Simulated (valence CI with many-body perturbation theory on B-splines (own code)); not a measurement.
# Db92+: fill in the table

Calculated by relativistic CI+MBPT: three valence electrons over a frozen Dirac-Fock core [Ne], radial functions for each j: 11 s, 11 p, 9 d, 7 f, 5 g, 2 h, 1 i, with the one-electron correlation potential Σ1 (screened to all orders), the two-electron term Σ2, the three-electron term Σ3, Breit, model QED; selected single and double excitations, second order for the rest (own B-spline code, finite nucleus).

The last digits are not significant, and no measured levels were compared; by estimate large intervals hold to a few tenths of a per cent, small ones and those within an open d or f shell to about a per cent.

```csv
Level,E (eV)
(3s^2 3p1/2) J=1/2,0.0
(3s 3p1/2^2) J=1/2,304.2
(3s^2 3p3/2) J=3/2,2108.9
(3s 3p1/2 3p3/2) J=3/2 [a],2360.4
(3s 3p1/2 3p3/2) J=5/2,?
(3s 3p1/2 3p3/2) J=3/2 [b],2411.7
(3s 3p1/2 3p3/2) J=1/2,2437.9
(3s^2 3d3/2) J=3/2,2487.9
(3s 3p1/2 3d3/2) J=3/2 [a],?
(3s 3p1/2 3d3/2) J=5/2,2718.3
(3p1/2^2 3p3/2) J=3/2,2722.4
(3s 3p1/2 3d3/2) J=1/2,?
(3s 3p1/2 3d3/2) J=3/2 [b],2789.3
(3s^2 3d5/2) J=5/2,?
(3p1/2^2 3d3/2) J=3/2,3051.0
(3s 3p1/2 3d5/2) J=5/2 [a],3127.7
(3s 3p1/2 3d5/2) J=7/2,?
(3s 3p1/2 3d5/2) J=5/2 [b],3169.5
(3s 3p1/2 3d5/2) J=3/2,?
(3p1/2^2 3d5/2) J=5/2,3487.7
```

Levels are named by their leading jj configuration (3d3/2^4 stands for four electrons in 3d with j = 3/2), which in mixed levels can hold well under half, so a name can repeat and another be missing. Letters in brackets count levels of one name in rising energy.

Q: The levels stand in rising order. What does the calculation give for the missing energies?

A: (3s 3p1/2 3p3/2) J=5/2 2390.3; (3s 3p1/2 3d3/2) J=3/2 [a] 2686.0; (3s 3p1/2 3d3/2) J=1/2 2765.2; (3s^2 3d5/2) J=5/2 2870.4; (3s 3p1/2 3d5/2) J=7/2 3153.0; (3s 3p1/2 3d5/2) J=3/2 3173.5.

The run behind this took 76 s of wall time on one thread of Arm Neoverse V2. The host was shared, so the time is rough.
